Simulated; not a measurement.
Reactions of C2H9AlOSi (`CO[SiH2][AlH][CH3]`).

Program: an electronic-structure code. Geometries: PBE0-D4/def2-TZVP. ΔE: electronic, gas phase. CCSD(T)/CBS is the MP2 limit (def2-TZVPP, def2-QZVPP) plus CCSD(T) − MP2 in def2-TZVPP, frozen cores. This one scheme is used for every species. Functionals use def2-TZVPP. B3LYP here is the variant with VWN-RPA as its local correlation; programs differ in this. For Ge outer-core shells are correlated without core-valence functions, which leaves a few kJ/mol of doubt a bond. Scalar relativity is left out up to krypton. One conformer a species, not always the lowest. Close contacts that the SMILES don't draw, and that count in the energies: H···Al 1.98 Å in `[CH3][AlH][SiH2]S[SiH3]`.

| reaction | PBE0-D4 (kJ/mol) | MP2/CBS(def2) (kJ/mol) | B3LYP-D4 (kJ/mol) |
| --- | --- | --- | --- |
| `CO[SiH2][AlH][CH3]` + `[SH][GeH3]` → `[CH3][AlH][S][GeH3]` + `CO[SiH3]` | -130 | -155 | -136 |
| `CO[SiH2][AlH][CH3]` + `O[SiH2]S` → `CO[SiH2]S[SiH2]O` + `[CH3][AlH2]` | -85 | -105 | -91 |
| `CO[SiH2][AlH][CH3]` + `[SiH3]S` → `[CH3][AlH][SiH2]S[SiH3]` + CH₃OH | -22 | -15 | -1 |
| `CO[SiH2][AlH][CH3]` + `CCO` → `CCO[SiH2]OC` + `[CH3][AlH2]` | -105 | -133 | -124 |
| `CO[SiH2][AlH][CH3]` + H₂ → `[CH3][AlH2]` + `CO[SiH3]` | -16 | -28 | -26 |
| `CO[SiH2][AlH][CH3]` + `O[SiH](O)F` → `CO[SiH2][Si](O)(O)F` + `[CH3][AlH2]` | 10 | 9 | 5 |
| `CO[SiH2][AlH][CH3]` + `BO` → `B[O][AlH][CH3]` + `CO[SiH3]` | -136 | -163 | -156 |
| `CO[SiH2][AlH][CH3]` + `O=CN[SiH2]O` → `CO[SiH2]N[SiH2]O` + `[CH3][AlH][CH]=O` | 8 | -24 | -10 |
| `CO[SiH2][AlH][CH3]` + HCl → `[CH3][AlH][SiH2]Cl` + CH₃OH | -24 | -21 | -16 |
| `CO[SiH2][AlH][CH3]` + `NB(O)F` → `COB(N)F` + `CO[SiH2][AlH2]` | 90 | 98 | 83 |

(1) Give the CCSD(T)/CBS values in the same order. (Best estimate.)

Largest T1 diagnostic: 0.015, for `O=CN[SiH2]O`.

## Answers

(1) The program gave: -142, -92, -9, -123, -26, 10, -153, -19, -18, 90 kJ/mol.

Wall times of runs on species here (2 to 16 atoms): PBE0-D4/def2-TZVPP single point (25 runs), 0.05 to 9.6 s each on 2 to 4 threads, plus one NVIDIA H100 GPU for 4 of the runs; PBE0-D4/def2-TZVP vibrational analysis (19 runs), 0.15 s to 5.8 min each on 2 to 4 threads, plus one NVIDIA H100 GPU for one of the runs. They ran on various AMD EPYC and Arm Neoverse processors (where recorded). Some hosts and some GPUs were shared, and the program was a development build.
